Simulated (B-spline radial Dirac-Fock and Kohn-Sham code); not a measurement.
**Scattering functions of Tm**

System: the Tm atom, [Xe] 4f13 5d2 (an excited configuration).

Input of the calculation (task.json; shells as n, l, electrons):

```json
{"items": [{
  "Z": 69,
  "q": 0,
  "cfg": [[1, 0, 2], [2, 0, 2], [2, 1, 6], [3, 0, 2], [3, 1, 6], [3, 2, 10], [4, 0, 2], [4, 1, 6], [4, 2, 10], [4, 3, 13], [5, 0, 2], [5, 1, 6], [5, 2, 2]],
  "A": 169,
  "rrms": 5.2256,
  "do": ["scatter"],
  "s": [0.0, 0.05, 0.1, 0.15, 0.2, 0.25, 0.3, 0.35, 0.4, 0.45, 0.5, 0.6, 0.7, 0.8, 0.9, 1.0, 1.1, 1.2, 1.4, 1.6, 1.8, 2.0, 2.5, 3.0, 3.5, 4.0, 5.0, 6.0],
  "pz": [0, 0.1, 0.2, 0.3, 0.4, 0.5, 0.6, 0.8, 1.0, 1.2, 1.4, 1.6, 1.8, 2.0, 2.5, 3.0, 4.0, 5.0, 7.0, 10.0, 15.0, 20.0, 30.0, 40.0, 60.0, 100.0],
  "hv_scatter": [1000, 2000, 5000, 10000, 17479.3, 20000, 50000, 100000]
}]}
```

Command: `python xray_run.py task.json out`

Level of theory: configuration-average Dirac-Fock orbitals; an atomic code on a B-spline grid. f₀ is the Fourier transform of the spherical electron density, S the Waller-Hartree incoherent function, and s = sin θ/λ.

| s (Å⁻¹) | f₀ | S |
| --- | --- | --- |
| 0 | 69.000 | 0.000 |
| 0.05 | 67.598 | 1.884 |
| 0.1 | 64.916 | 4.427 |
| 0.15 | 61.811 | 7.035 |
| 0.2 | 58.374 | 9.697 |
| 0.25 | 54.809 | 12.224 |
| 0.3 | 51.319 | 14.576 |
| 0.35 | 48.029 | 16.769 |
| 0.4 | 44.993 | 18.807 |
| 0.45 | 42.215 | 20.692 |
| 0.5 | 39.675 | 22.430 |
| 0.6 | 35.198 | 25.552 |
| 0.7 | 31.372 | 28.341 |
| 0.8 | 28.094 | 30.894 |
| 0.9 | 25.314 | 33.251 |
| 1 | 22.993 | 35.441 |
| 1.1 | 21.085 | 37.491 |
| 1.2 | 19.531 | 39.418 |
| 1.4 | 17.212 | 42.911 |
| 1.6 | 15.533 | 45.888 |
| 1.8 | 14.138 | 48.350 |
| 2 | 12.846 | 50.373 |
| 2.5 | 9.874 | 54.129 |
| 3 | 7.580 | 56.815 |
| 3.5 | 6.121 | 58.881 |
| 4 | 5.266 | 60.521 |
| 5 | 4.287 | 62.927 |
| 6 | 3.495 | 64.553 |

f₀ starts at the number of electrons, 69, and has fallen to half at s ≈ 0.62 Å⁻¹. The sum of ⟨r²⟩ over the electrons is 91.52 bohr². It fixes the forward electron scattering factor, f_e(0) = (a₀/3)Σ⟨r²⟩ = 16.143 Å.
